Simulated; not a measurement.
Reactions of CH$_{6}$BFGe, SMILES `C[B](F)[GeH3]`.

Gas-phase electronic energies from the program, PBE0-D4/def2-TZVP geometries. CCSD(T)/CBS adds triple-zeta CCSD(T) − MP2 to the extrapolated MP2 energy (def2 sets, frozen cores). This one scheme is used for every species. Functionals use def2-TZVPP. B3LYP here is the variant with VWN-RPA as its local correlation; programs differ in this. For Ge, Se outer-core shells are correlated without core-valence functions, which leaves a few kJ/mol of doubt a bond. Scalar relativity is left out up to krypton. One conformer a species, not always the lowest. Close contacts that the SMILES don't draw, and that count in the energies: Al···F 2.01 Å in `CB(F)[NH][AlH2]`.

| reaction | B3LYP-D4 (eV) | CCSD(T)/CBS(def2) (eV) |
| --- | --- | --- |
| `C[B](F)[GeH3]` + `BNC` → `BN(C)B(C)F` + GeH₄ | -1.07 | -1.08 |
| `C[B](F)[GeH3]` + `N[SiH2]S` → `N[SiH2][S][GeH3]` + `CBF` | -0.68 | -0.68 |
| `C[B](F)[GeH3]` + `[F][GeH2][Cl]` → `[F][GeH]([Cl])[GeH3]` + `CBF` | -0.53 | -0.48 |
| `C[B](F)[GeH3]` + `OCS` → `OC[S][GeH3]` + `CBF` | -0.67 | -0.65 |
| `C[B](F)[GeH3]` + `CC[NH][AlH2]` → `C[B](F)[AlH2]` + `CC[NH][GeH3]` | 1.40 | 1.38 |
| `C[B](F)[GeH3]` + `CS[SiH3]` → `CB(F)[SiH3]` + `C[S][GeH3]` | 0.23 | 0.27 |
| `C[B](F)[GeH3]` + H₂O → `CB(O)F` + GeH₄ | -1.72 | -1.63 |
| `C[B](F)[GeH3]` + H₂Se → `[GeH3][SeH]` + `CBF` | -0.73 | -0.71 |
| `C[B](F)[GeH3]` + `[NH2][AlH2]` → `CB(F)[NH][AlH2]` + GeH₄ | -1.35 | -1.40 |
| `C[B](F)[GeH3]` + `C=C[Si@H](O)[Si@@H](O)Cl` → `C[B](Cl)[GeH3]` + `C=C[Si@@H](O)[Si@@H](O)F` | 0.08 | 0.03 |

Largest T1 diagnostic: 0.013, for `CB(F)[SiH3]`.

Wall times of runs on species here (3 to 14 atoms): PBE0-D4/def2-TZVPP single point (26 runs), 0.2 to 11 s each on 2 to 4 threads, plus one NVIDIA H100 GPU for 2 of the runs; PBE0-D4/def2-TZVP vibrational analysis (23 runs), 0.8 s to 6.4 min each on 2 to 4 threads, plus one NVIDIA H100 GPU for one of the runs. They ran on various AMD EPYC, Arm Neoverse and Intel Xeon processors (where recorded). Some hosts and some GPUs were shared with other jobs. The program was a development build.
